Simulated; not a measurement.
Correlation energies from several functionals, in hartree. Species: B4+ 1s1; Hf4+ [Xe] 4f14; Bi3+ [Hg]; I2+ [Kr] 4d10 5s2 5p3. Method: non-relativistic Kohn-Sham, PBE, spin-polarised, spherical densities, point nucleus; computed with a radial shooting solver on a logarithmic mesh with Libxc functionals. Every spin shell is full or empty, so the densities are truly spherical. Functionals are evaluated on that one density, not self-consistently.

functional         B4+     Hf4+     Bi3+      I2+
PW92         -0.040547  -7.1723  -8.5235  -4.9535
VWN5         -0.040476  -7.2024  -8.5580  -4.9755
PZ           -0.040752  -7.1766  -8.5314  -4.9502
Wigner               0  -3.7061  -4.3536  -2.6705
Chachiyo     -0.040122  -7.0933  -8.4332  -4.8885
PBE         -0.0061881  -4.1588  -5.0126  -2.7623
PBEsol      -0.0086896  -4.6649  -5.6067  -3.1253
P86          0.0041538  -4.6798  -5.6298  -3.1331
PW91        -0.0083052  -4.4735  -5.3799  -2.9876
AM05         -0.035391  -6.7451  -8.0394  -4.6216
OP (B88)             0  -3.6659  -4.3378  -2.5263
TPSS                 0  -4.1586  -5.0110  -2.7629
revTPSS              0  -4.1926  -5.0505  -2.7947
r2SCAN               0  -4.2205  -5.0548  -2.7756
Tao-Mo               0  -4.0627  -4.9044  -2.6702

Time and hardware: 4 timed runs behind this took 0.05 to 0.29 s of wall time each, on one thread (processor not recorded).
